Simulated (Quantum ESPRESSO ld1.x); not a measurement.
Input (ld1.x (Quantum ESPRESSO 7.5)):

```
 &input
    zed=90.0,
    iswitch=1,
    rel=2,
    dft='PBESOL',
    config='[Xe] 4f14 5d10 6p6 7p2 6s0 6d0',
    rel_dist='energy',
    verbosity='high',
    lsmall=.true.,
    prefix='ld1',
    max_out_wfc=37,
    file_charge='ld1.rho',
 /
```

It prints (banner and zero overlaps left out):

```
     Program LD1 v.7.5 starts

     --------------------------- All-electron run ----------------------------

     dirac relativistic calculation

     atomic number is 90.00
     dft =PBESOL   lsd =0 sic =0 latt =0  beta=0.20 tr2=1.0E-14
     Exchange-correlation= PBESOL
                           (   1   4  10   8   0   0   0)
     mesh =2139 r(mesh) =  99.90206 a.u. xmin = -8.00 dx = 0.00800
     1 Ry =  13.60569312 eV, c = 137.03599908

     n l j   nl                  e(Ry)          e(Ha)          e(eV)
     Spin orbit split results
     1 0 0.5 1S 1( 2.00)   -8072.395036283   -4036.197518142-109830.5296313
     2 0 0.5 2S 1( 2.00)   -1498.144952286    -749.072476143 -20383.3004746
     2 1 0.5 2P 1( 2.00)   -1443.485313604    -721.742656802 -19639.6182044
     2 1 1.5 2P 1( 4.00)   -1191.154825521    -595.577412760 -16206.4870180
     3 0 0.5 3S 1( 2.00)    -378.050753144    -189.025376572  -5143.6425322
     3 1 0.5 3P 1( 2.00)    -353.285945470    -176.642972735  -4806.7001587
     3 1 1.5 3P 1( 4.00)    -295.492982204    -147.746491102  -4020.3868359
     4 0 0.5 4S 1( 2.00)     -97.665447705     -48.832723852  -1328.8061102
     4 1 0.5 4P 1( 2.00)     -86.602650228     -43.301325114  -1178.2890826
     4 1 1.5 4P 1( 4.00)     -71.697334086     -35.848667043   -975.4919253
     3 2 1.5 3D 1( 4.00)    -256.057975068    -128.028987534  -3483.8462305
     3 2 2.5 3D 1( 6.00)    -244.202409174    -122.101204587  -3322.5430391
     5 0 0.5 5S 1( 2.00)     -24.237160076     -12.118580038   -329.7633622
     5 1 0.5 5P 1( 2.00)     -20.021215292     -10.010607646   -272.4025112
     5 1 1.5 5P 1( 4.00)     -16.582310597      -8.291155298   -225.6138292
     4 2 1.5 4D 1( 4.00)     -54.011964951     -27.005982475   -734.8702201
     4 2 2.5 4D 1( 6.00)     -51.256050695     -25.628025348   -697.3740965
     4 3 2.5 4F 1( 6.00)     -28.052099844     -14.026049922   -381.6682619
     4 3 3.5 4F 1( 8.00)     -27.349193738     -13.674596869   -372.1047372
     5 2 1.5 5D 1( 4.00)     -10.406194679      -5.203097339   -141.5834914
     5 2 2.5 5D 1( 6.00)      -9.894276474      -4.947138237   -134.6184894
     6 1 0.5 6P 1( 2.00)      -5.239816544      -2.619908272    -71.2913359
     6 1 1.5 6P 1( 4.00)      -4.542219270      -2.271109635    -61.8000415
     7 1 0.5 7P 1( 2.00)      -2.084301488      -1.042150744    -28.3583664
     7 1 1.5 7P 1( 0.00)      -1.903037204      -0.951518602    -25.8921402
     6 0 0.5 6S 1( 0.00)      -6.547472316      -3.273736158    -89.0828991
     6 2 1.5 6D 1( 0.00)      -2.852276185      -1.426138093    -38.8071945
     6 2 2.5 6D 1( 0.00)      -2.767408063      -1.383704031    -37.6525048
     Averaged results
     1 0     1S 1( 2.00)   -8072.395036283   -4036.197518142-109830.5296313
     2 0     2S 1( 2.00)   -1498.144952286    -749.072476143 -20383.3004746
     2 1     2P 1( 6.00)   -1275.264988215    -637.632494108 -17350.8640802
     3 0     3S 1( 2.00)    -378.050753144    -189.025376572  -5143.6425322
     3 1     3P 1( 6.00)    -314.757303292    -157.378651646  -4282.4912768
     4 0     4S 1( 2.00)     -97.665447705     -48.832723852  -1328.8061102
     4 1     4P 1( 6.00)     -76.665772800     -38.332886400  -1043.0909778
     3 2     3D 1(10.00)    -248.944635532    -124.472317766  -3387.0643157
     5 0     5S 1( 2.00)     -24.237160076     -12.118580038   -329.7633622
     5 1     5P 1( 6.00)     -17.728612162      -8.864306081   -241.2100566
     4 2     4D 1(10.00)     -52.358416398     -26.179208199   -712.3725459
     4 3     4F 1(14.00)     -27.650439212     -13.825219606   -376.2033906
     5 2     5D 1(10.00)     -10.099043756      -5.049521878   -137.4044902
     6 1     6P 1( 6.00)      -4.774751695      -2.387375847    -64.9638063
     7 1     7P 1( 2.00)      -1.963458632      -0.981729316    -26.7142156
     6 0     6S 1( 0.00)      -6.547472316      -3.273736158    -89.0828991
     6 2     6D 1( 0.00)      -2.801355312      -1.400677656    -38.1143807

     final scf error:  6.4E-16 reached in  26 iterations

     Etot =  -53046.587034 Ry,  -26523.293517 Ha, -721735.584402 eV

     Ekin =   64338.373695 Ry,   32169.186847 Ha,  875368.168521 eV
     Encl = -136034.406497 Ry,  -68017.203248 Ha,-1850842.388961 eV
     Eh   =   19551.626662 Ry,    9775.813331 Ha,  266013.432420 eV
     Exc  =    -902.180894 Ry,    -451.090447 Ha,  -12274.796383 eV

     normalization and overlap integrals

     s(1S/1S) =  1.000000  <r> =   0.0141  <r2> =    0.0003  r(max) =   0.0085
     LC norm =  0.87877794 + SC norm =  0.12122206 =  1.00000000
     s(2S/2S) =  1.000000  <r> =   0.0584  <r2> =    0.0041  r(max) =   0.0500
     LC norm =  0.97156712 + SC norm =  0.02843288 =  1.00000000
     s(2P/2P) =  1.000000  <r> =   0.0475  <r2> =    0.0028  r(max) =   0.0366
     LC norm =  0.97146145 + SC norm =  0.02853855 =  1.00000000
     s(2P/2P) =  1.000000  <r> =   0.0574  <r2> =    0.0040  r(max) =   0.0447
     LC norm =  0.97566987 + SC norm =  0.02433013 =  1.00000000
     s(3S/3S) =  1.000000  <r> =   0.1521  <r2> =    0.0266  r(max) =   0.1414
     LC norm =  0.99027869 + SC norm =  0.00972131 =  1.00000000
     s(3P/3P) =  1.000000  <r> =   0.1430  <r2> =    0.0240  r(max) =   0.1316
     LC norm =  0.99033010 + SC norm =  0.00966990 =  1.00000000
     s(3P/3P) =  1.000000  <r> =   0.1610  <r2> =    0.0301  r(max) =   0.1484
     LC norm =  0.99156575 + SC norm =  0.00843425 =  1.00000000
     s(4S/4S) =  1.000000  <r> =   0.3315  <r2> =    0.1242  r(max) =   0.3148
     LC norm =  0.99650599 + SC norm =  0.00349401 =  1.00000000
     s(4P/4P) =  1.000000  <r> =   0.3303  <r2> =    0.1243  r(max) =   0.3123
     LC norm =  0.99660762 + SC norm =  0.00339238 =  1.00000000
     s(4P/4P) =  1.000000  <r> =   0.3664  <r2> =    0.1525  r(max) =   0.3465
     LC norm =  0.99708543 + SC norm =  0.00291457 =  1.00000000
     s(3D/3D) =  1.000000  <r> =   0.1390  <r2> =    0.0227  r(max) =   0.1149
     LC norm =  0.99167268 + SC norm =  0.00832732 =  1.00000000
     s(3D/3D) =  1.000000  <r> =   0.1444  <r2> =    0.0243  r(max) =   0.1186
     LC norm =  0.99198593 + SC norm =  0.00801407 =  1.00000000
     s(5S/5S) =  1.000000  <r> =   0.6970  <r2> =    0.5431  r(max) =   0.6625
     LC norm =  0.99890385 + SC norm =  0.00109615 =  1.00000000
     s(5P/5P) =  1.000000  <r> =   0.7273  <r2> =    0.5939  r(max) =   0.6840
     LC norm =  0.99899552 + SC norm =  0.00100448 =  1.00000000
     s(5P/5P) =  1.000000  <r> =   0.8055  <r2> =    0.7277  r(max) =   0.7529
     LC norm =  0.99915271 + SC norm =  0.00084729 =  1.00000000
     s(4D/4D) =  1.000000  <r> =   0.3643  <r2> =    0.1530  r(max) =   0.3329
     LC norm =  0.99729219 + SC norm =  0.00270781 =  1.00000000
     s(4D/4D) =  1.000000  <r> =   0.3753  <r2> =    0.1621  r(max) =   0.3438
     LC norm =  0.99740926 + SC norm =  0.00259074 =  1.00000000
     s(4F/4F) =  1.000000  <r> =   0.3675  <r2> =    0.1587  r(max) =   0.2953
     LC norm =  0.99775212 + SC norm =  0.00224788 =  1.00000000
     s(4F/4F) =  1.000000  <r> =   0.3730  <r2> =    0.1634  r(max) =   0.2977
     LC norm =  0.99779981 + SC norm =  0.00220019 =  1.00000000
     s(5D/5D) =  1.000000  <r> =   0.9064  <r2> =    0.9314  r(max) =   0.8222
     LC norm =  0.99933352 + SC norm =  0.00066648 =  1.00000000
     s(5D/5D) =  1.000000  <r> =   0.9334  <r2> =    0.9876  r(max) =   0.8421
     LC norm =  0.99936693 + SC norm =  0.00063307 =  1.00000000
     s(6P/6P) =  1.000000  <r> =   1.6167  <r2> =    2.9124  r(max) =   1.4981
     LC norm =  0.99975019 + SC norm =  0.00024981 =  1.00000000
     s(6P/6P) =  1.000000  <r> =   1.7853  <r2> =    3.5487  r(max) =   1.6623
     LC norm =  0.99979024 + SC norm =  0.00020976 =  1.00000000
     s(7P/7P) =  1.000000  <r> =   3.3113  <r2> =   12.1262  r(max) =   3.2033
     LC norm =  0.99992573 + SC norm =  0.00007427 =  1.00000000
     s(7P/7P) =  1.000000  <r> =   3.5710  <r2> =   14.0993  r(max) =   3.4701
     LC norm =  0.99993383 + SC norm =  0.00006617 =  1.00000000
     s(6S/6S) =  1.000000  <r> =   1.4796  <r2> =    2.4328  r(max) =   1.3940
     LC norm =  0.99970397 + SC norm =  0.00029603 =  1.00000000
     s(6D/6D) =  1.000000  <r> =   2.2378  <r2> =    5.6110  r(max) =   2.0303
     LC norm =  0.99986181 + SC norm =  0.00013819 =  1.00000000
     s(6D/6D) =  1.000000  <r> =   2.2970  <r2> =    5.9094  r(max) =   2.0796
     LC norm =  0.99986777 + SC norm =  0.00013223 =  1.00000000

     LC charge = 85.29394200 + SC charge =  0.70605800 = 86.00000000

     ------------------------ End of All-electron run ------------------------
```

Run on one thread of a shared host, so times are rough (Intel(R) Xeon(R) Processor @ 2.60GHz): 0.91 s of CPU time, 0.95 s wall, 26 iterations on 2139 mesh points.
